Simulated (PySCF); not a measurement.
CrO₃, singlet, at a GFN2-xTB geometry (such geometries of metal compounds can be far from the true shape); HF/3-21G (PySCF).

Starting point, a job that works:

Input for PySCF:
```python
from pyscf import gto, scf

mol = gto.Mole()
mol.atom = '''
    Cr   -0.00000000   -0.00000000   -0.00000000
    O    -1.07077093   -1.11835431   -0.13016836
    O    -0.05729490    1.24258645   -0.93107827
    O     1.12806583   -0.12423215    1.06124663
'''
mol.basis = '3-21g'
mol.verbose = 4
mol.build()

mf = scf.RHF(mol)
mf.kernel()
```

It converges to -1261.24370 Eh.

Edit:
```diff
 mol.basis = '3-21g'
+mol.unit = 'Bohr'
 mol.build()
```

Problem. Predict the outcome of the edited job.

Solution. unit='Bohr' was typed over coordinates in ångström. The run ends without an error, but with the wrong result: -1252.96070 Eh against -1261.24370 Eh for the correct input (8.28 Eh). Signs: nuclear repulsion 442.05 Eh in place of 233.92 Eh.

Edit:
```diff
-    O    -0.05729490    1.24258645   -0.93107827
+O    -0.05729490    1.24258645
```

Problem. Predict the outcome of the edited job.

Solution. The z coordinate of atom 3 was lost. The program stops before any SCF cycle: `ValueError: Coordinates error in O    -0.05729490    1.24258645`.

Edit:
```diff
 mf = scf.RHF(mol)
+mf.max_cycles = 200
+mf.conv_tol = 1e-2
 mf.kernel()
```

Problem. What does the program do after this edit?

Solution. mf.max_cycles is no attribute (max_cycle is), and conv_tol is loose. The run ends without an error, but with the wrong result: -1261.24232 Eh against -1261.24370 Eh for the correct input (0.87 kcal/mol).

Edit:
```diff
 mol.basis = '3-21g'
+mol.max_memory = 4
 mol.build()
```

Problem. Predict the outcome of the edited job.

Solution. max_memory was typed in GB, but PySCF reads MB. The program accepts it and gives the same energy as the correct input, -1261.24370 Eh, so here the slip does no harm to the result, but the run is slower (roughly 2 s of CPU time against 0.5 s, on shared cores).
